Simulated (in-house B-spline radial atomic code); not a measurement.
Settings and results of a run for I4+. Method: scalar-relativistic (X2C) BHandHLYP, spin-polarised, spherical fractional occupations, Fermi nucleus of rms radius 4.75 fm. Calculated with a B-spline radial code for spherical atoms.

Command:
```bash
python run_scf.py task.json out
```
Settings (nuclear radius in fm, mass in u):
```
Z                53
configuration    [Kr] 4d10 5s2 5p1
hamiltonian      x2c
method           bhandhlyp
spin_polarised   True
nucleus          fermi
rms_radius       4.75
atomic_mass      126.90447
speed_of_light   137.035999084
```

Output (hartree, bohr):
```
 radial grid: 70 intervals, B-splines of order 8, outer radius 30.8511 bohr

 iter        energy (Eh)    residual
    1       -7096.125603    6.54e-01
    2       -7106.267936    5.18e-01
    3       -7111.614460    1.22e-01
    4       -7111.930274    3.35e-02
    5       -7111.944913    1.46e-02
    6       -7111.949577    2.38e-03
    7       -7111.949631    2.69e-04
    8       -7111.949631    3.70e-05
    9       -7111.949631    9.17e-07
   10       -7111.949631    1.57e-07

 total energy                     -7111.94963
 kinetic                            7539.5993
 electron-nucleus                 -17206.0608
 Hartree                            2736.3165
 exact exchange                      -89.4615
 exchange-correlation                -92.3431

 orbital      occ     eigenvalue          <r>       <r^2>       <1/r>       r_max
 1s up      1.000     -1219.1470    0.0266095 0.000969836     59.7177     0.01681
 1s down    1.000     -1219.1443    0.0266095 0.000969833     59.7178     0.01681
 2s up      1.000      -191.6384     0.116563   0.0160895     13.6065     0.09895
 2s down    1.000      -191.6372     0.116563   0.0160893     13.6066     0.09895
 2p up      3.000      -172.1904     0.102194   0.0127659     12.5225     0.07916
 2p down    3.000      -172.1879     0.102195   0.0127661     12.5224     0.07916
 3s up      1.000       -40.8167     0.313054    0.112143     4.80783      0.2854
 3s down    1.000       -40.8140     0.313052     0.11214     4.80774      0.2854
 3p up      3.000       -34.4192     0.311177     0.11239     4.47336      0.2792
 3p down    3.000       -34.4155     0.311187    0.112397     4.47314      0.2792
 3d up      5.000       -24.7833     0.288121   0.0981732     4.20495      0.2317
 3d down    5.000       -24.7813     0.288115   0.0981675     4.20501      0.2317
 4s up      1.000        -8.8702     0.739656    0.617595     1.90812      0.6804
 4s down    1.000        -8.8632     0.739774    0.617716     1.90746      0.6805
 4p up      3.000        -6.8090     0.790958    0.712115      1.7292      0.7146
 4p down    3.000        -6.8012     0.791121    0.712264     1.72839       0.715
 4d up      5.000        -3.7414     0.912156    0.969053      1.4476      0.7772
 4d down    5.000        -3.7347     0.909958    0.963483     1.45015      0.7771
 5s up      1.000        -2.2410      1.80017     3.61765    0.727186        1.64
 5s down    1.000        -2.1781      1.79876      3.6165    0.729399       1.634
 5p up      1.000        -1.6296      2.06693     4.78091    0.622271       1.863
```


Caution: exact exchange at fractional occupations of open shells leaves self-interaction of up to several eV.

One-electron X2C: radii and densities carry no picture-change correction, so inner-shell <1/r> comes out high (for 1s by about 2 % at Z = 33, 5 % at 54, 10 % at 75, 30 % at 118) and <r> low.

The calculation behind this took 0.18 s of wall time on one thread (processor not recorded).
